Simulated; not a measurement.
Results of a calculation; reference values are marked as such.
Species: the tin ion Sn4+. Configuration: [Kr] 4d10 (the NIST ground configuration). Level of theory: scalar-relativistic Kohn-Sham, BLYP, spin-polarised, spherical densities, finite nucleus; Fermi nuclear charge, rms radius 4.6519 fm (a radial shooting solver on a logarithmic mesh with Libxc functionals).

Unscreened Slater integrals over Kohn-Sham orbitals (cm^-1). They are taken over the spin-up orbitals.

integral,value
"F0(4d,4d)",185210
"F2(4d,4d)",93267
"F4(4d,4d)",61492
"F0(4d,4p)",201730
"F2(4d,4p)",101440
"G1(4d,4p)",128740
"G3(4d,4p)",79253
"F0(4d,4s)",207770
"G2(4d,4s)",96755
"F0(4p,4p)",223490
"F2(4p,4p)",117230
"F0(4p,4s)",231770
"G1(4p,4s)",157520
"F0(4s,4s)",241180

The calculation behind this took 0.19 s of wall time on one thread (processor not recorded).
